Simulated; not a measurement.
Reactions of CH7GaSSi (`C[SiH](S)[GaH2]`).

Computed with an electronic-structure code on PBE0-D4/def2-TZVP structures; ΔE is electronic, products minus reactants. CCSD(T)/CBS is the MP2 limit (def2-TZVPP, def2-QZVPP) plus CCSD(T) − MP2 in def2-TZVPP, frozen cores. This one scheme is used for every species, atoms too. For atomizations the MP2-based limit and the directly extrapolated one differ by several kJ/mol either way, and by 10 to 25 for some Ge, Se and Sn compounds, so smaller differences from it don't rank the levels. Functionals use def2-TZVPP. B3LYP here is the variant with VWN-RPA as its local correlation; programs differ in this. Open shells (•) are unrestricted, without spin–orbit coupling. Spin–orbit coupling would lower the free atoms: a little for C, S, Si; clearly for Ga. For Ga outer-core shells are correlated without core-valence functions, so the limit isn't a true one: a few kJ/mol of doubt a bond, and 10 to 20 or more in all where bonds break to atoms. Scalar relativity is left out up to krypton. One conformer a species, not always the lowest. Close contacts that the SMILES don't draw, and that count in the energies: Ga···S 2.78 Å in `C[SiH](S)[GaH2]`; S···Ga 2.84 Å in `[CH3][GaH][SiH2]S`; Al···S 2.63 Å in `C[SiH](S)[AlH][OH]`.

```csv
reaction,B3LYP-D4 (kJ/mol),PBE0-D4 (kJ/mol),ωB97M-V (kJ/mol),MP2/CBS(def2) (kJ/mol),CCSD(T)/CBS(def2) (kJ/mol)
`C[SiH](S)[GaH2]` → `[CH3][GaH][SiH2]S`,13,15,14,10,10
`C[SiH](S)[GaH2]` + H–F → `F[SiH](S)[GaH2]` + CH₄,-146,-127,-140,-130,-133
`C[SiH](S)[GaH2]` → `[CH3][Ga]([SiH3])[SH]`,-49,-41,-42,-49,-51
`C[SiH](S)[GaH2]` + `C[SiH](O)[AlH][OH]` → `C[SiH](S)[AlH][OH]` + `C[SiH](O)[GaH2]`,5,4,0,6,6
`C[SiH](S)[GaH2]` + CH₃NH₂ → `CN[SiH](C)S` + `[GaH3]`,-42,-29,-47,-43,-39
`C[SiH](S)[GaH2]` → C• + Ga• + 7 H• + S• + Si•,3333,3343,3358,3360,3361
`C[SiH](S)[GaH2]` + `CNBF` → `C[SiH2][GaH2]` + `CNB(F)S`,8,12,10,18,12
`C[SiH](S)[GaH2]` + `[AlH3]` → `C[SiH]([AlH2])[GaH2]` + H₂S,46,43,55,60,48
`C[SiH](S)[GaH2]` + `O[SiH2][SiH3]` → `S[SiH2][GaH2]` + `C[SiH](O)[SiH3]`,-5,0,-3,1,-1
`C[SiH](S)[GaH2]` + NH₃ → `C[SiH](N)[GaH2]` + H₂S,20,32,21,30,25
```

Largest T1 diagnostic: 0.013, for Ga•.

Wall-clock times of runs on species here (2 to 14 atoms): PBE0-D4/def2-TZVPP single point (23 runs), 0.15 to 6.5 s each on 2 to 4 threads; CCSD(T)/def2-QZVPP single point (7 runs), 0.75 to 29 s each on 2 threads, plus one NVIDIA H100 GPU for one of the runs; MP2/def2-QZVPP single point (16 runs), 4.9 to 50 s each on 2 to 4 threads; CCSD(T)/def2-TZVPP single point (23 runs), 0.25 s to 14 min each on 2 to 4 threads, plus one NVIDIA H100 GPU for 2 of the runs. They ran on various AMD EPYC, Arm Neoverse and Intel Xeon processors (where recorded). Some hosts and some GPUs were shared with other jobs. The program was a development build.
